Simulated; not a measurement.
`[SH][GaH][CH2][SbH2]` + H₂O → `[OH][SbH2]` + `[CH3][GaH][SH]` at 500 K and 1 bar (formal hydrolysis of the Sb–C bond).

Computed with an electronic-structure code on PBE0-D4/def2-TZVP structures; ΔE is electronic, products minus reactants. CCSD(T)/CBS is the MP2 limit (def2-TZVPP, def2-QZVPP) plus CCSD(T) − MP2 in def2-TZVPP, frozen cores. This one scheme is used for every species. Elements past krypton have def2 core potentials. For Ga, Sb outer-core shells are correlated without core-valence functions, which leaves a few kJ/mol of doubt a bond. Scalar relativity is left out up to krypton. One conformer a species, not always the lowest.

```
               species  CCSD(T)/CBS energy (Eh)  H − E (kJ/mol)  S (J/(mol·K))
`[SH][GaH][CH2][SbH2]`              -2603.41620           200.2          467.9
                   H₂O                -76.37941            73.2          206.3
          `[OH][SbH2]`               -316.98030            96.1          310.6
      `[CH3][GaH][SH]`              -2362.81343           175.4          386.5
```

H − E and S are ideal-gas, rigid-rotor, harmonic terms from PBE0-D4/def2-TZVP, for one conformer and one mirror image of each species. 1 Eh = 2625.50 kJ/mol, R = 8.31446 J/(mol·K).

Question: By hand: ΔE, ΔH, ΔS and ΔG.

Answer: ΔE = (-316.98030) + (-2362.81343) − (-2603.41620) − (-76.37941) = 0.00188 Eh = 4.9 kJ/mol. Δ(H − E) = 96.1 + 175.4 − 200.2 − 73.2 = -1.9, so ΔH = 3.0 kJ/mol. ΔS = 310.6 + 386.5 − 467.9 − 206.3 = 22.9 J/(mol·K). ΔG = 3.0 − 500 × (22.9)/1000 = -8.4 kJ/mol.

Question: By hand: the equilibrium constant, and the temperature at which ΔG would vanish if ΔH and ΔS stayed fixed.

Answer: log₁₀ K = −ΔG/(RT ln 10) = 0.9. ΔG = 0 at ΔH/ΔS = 131 K, though so small a ΔH makes that figure unsure.

TΔS isn't small against ΔH here. A doubt of 5 kJ/mol in ΔE shifts log₁₀ K by 0.5 here. Other conformers and mirror images would add mixing entropy, several J/(mol·K) or more a flexible species. Modes under 60 cm⁻¹, often nearly free rotors, make the harmonic entropy too high. These are equilibria of isolated gas molecules and say nothing of rates. Largest T1 diagnostic: 0.014 (customary marks: 0.02 for closed shells, 0.045 for open ones).

Wall-clock times of runs on species here (3 to 10 atoms): CCSD(T)/def2-QZVPP single point, 1.4 s on 2 threads; PBE0-D4/def2-TZVPP single point (4 runs), 0.2 to 6 s each on 2 to 4 threads; PBE0-D4/def2-TZVP relaxation (4 runs), 0.8 s to 2.9 min each on 2 to 4 threads; MP2/def2-QZVPP single point (3 runs), 4.6 to 37 s each on 2 to 4 threads; CCSD(T)/def2-TZVPP single point (4 runs), 0.3 s to 6.9 min each on 2 to 4 threads; PBE0-D4/def2-TZVP vibrational analysis (4 runs), 0.8 s to 4.4 min each on 2 to 4 threads. The processor was Arm Neoverse V1 (where recorded). Some hosts were shared with other jobs. The program was a development build.
